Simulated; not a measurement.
Cost and result for the atomization energy of C₂H₅AsSi (`[SiH3][As]1C=C1`) (9 atoms, 9 bonds).

| atom | x (Å) | y (Å) | z (Å) |
| --- | --- | --- | --- |
| Si1 | 1.2830 | -0.2115 | 0.9246 |
| As2 | 0.4469 | 1.0742 | -0.9160 |
| C3 | -1.4704 | 0.7270 | -0.5741 |
| C4 | -1.0249 | -0.1580 | -1.3943 |
| H5 | 2.6796 | 0.1791 | 1.2678 |
| H6 | 1.2675 | -1.6621 | 0.5869 |
| H7 | 0.4262 | -0.0059 | 2.1255 |
| H8 | -2.3342 | 1.0819 | -0.0339 |
| H9 | -1.2738 | -1.0248 | -1.9864 |

Charge 0, multiplicity 1. Correlated methods include outer-core shells of As, which these sets cover unevenly. Scalar relativity is left out up to krypton. The geometry is a stationary point of PBE0-D4/def2-TZVP. Program: an electronic-structure code. All runs use 4 threads of a server CPU on a shared host. Times are those of one run each, without the atoms' runs, and a repeat can differ threefold. Electronic energies, without spin–orbit coupling; frozen cores. CCSD(T)/CBS adds CCSD(T) − MP2 in def2-TZVPP to the MP2 limit, and its time is that of the two runs behind it. T1 = 0.012. With those shells the extrapolation isn't a true limit. HSE06 is the plane-wave form, built on full-range PBE exchange.

CCSD(T)/CBS is a level of theory with its own doubt, some kJ/mol a heavy atom from the limit and from the frozen cores, so smaller differences don't rank the functionals.

```tsv
level	functions	wall time
LDA (SPW92)/def2-TZVPP	222	2 s
revPBE-D4/def2-TZVPP	222	2.2 s
PBE0-D4/def2-TZVPP	222	3.9 s
HSE06-D4/def2-TZVPP	222	4 s
CCSD(T)/def2-SVP	103	4.7 s
r2SCAN-D4/def2-TZVPP (with forces)	222	4.8 s
B2PLYP/def2-TZVPP	222	4.9 s
r2SCANh-D4/def2-TZVPP	222	6 s
PBE-QIDH/def2-TZVPP	222	6 s
B97M-V/def2-TZVPP	222	9.5 s
MP2/def2-QZVPP	423	27 s
CCSD(T)/def2-TZVPP	222	100 s
CCSD(T)/CBS(def2)	–	2.1 min
```

Q: What atomization energy does each give, and how far from CCSD(T)/CBS? (An estimate is asked.)

A: Computed: 
| level | atomization (kJ/mol) | difference from CCSD(T)/CBS | per bond |
| --- | --- | --- | --- |
| LDA (SPW92)/def2-TZVPP | 3478.1 | 456.7 | 50.7 |
| revPBE-D4/def2-TZVPP | 3023.8 | 2.4 | 0.3 |
| PBE0-D4/def2-TZVPP | 3032.6 | 11.2 | 1.2 |
| HSE06-D4/def2-TZVPP | 3033.4 | 12.0 | 1.3 |
| CCSD(T)/def2-SVP | 2813.4 | -208.0 | -23.1 |
| r2SCAN-D4/def2-TZVPP (with forces) | 3035.5 | 14.1 | 1.6 |
| B2PLYP/def2-TZVPP | 2989.2 | -32.2 | -3.6 |
| r2SCANh-D4/def2-TZVPP | 3014.2 | -7.2 | -0.8 |
| PBE-QIDH/def2-TZVPP | 2998.1 | -23.3 | -2.6 |
| B97M-V/def2-TZVPP | 3045.6 | 24.2 | 2.7 |
| MP2/def2-QZVPP | 3016.7 | -4.7 | -0.5 |
| CCSD(T)/def2-TZVPP | 2936.0 | -85.4 | -9.5 |
| CCSD(T)/CBS(def2) | 3021.4 | 0.0 | 0.0 |

In def2-TZVPP, CCSD(T) changes the Hartree–Fock value by +827.0 kJ/mol (the triples alone add +60.1 kJ/mol) and MP2 by +857.6 kJ/mol; breaking electron pairs costs correlation energy, which Hartree–Fock lacks. The D4 term adds +35.8 kJ/mol with B3LYP and +18.6 kJ/mol with PBE0; it sums over pairs of atoms, weighted by their polarisabilities, and B3LYP, whose exchange is more repulsive, gets the larger term. Leaving LDA and LC-ωPBE aside and taking each functional with its dispersion term where it has one, the values spread over 155.1 kJ/mol, from BHLYP-D4 to PBE-D4. LDA lies +406.7 kJ/mol from PBE without D4, its usual overbinding.

B3LYP here is the variant with VWN-RPA as its local correlation; programs differ in this.
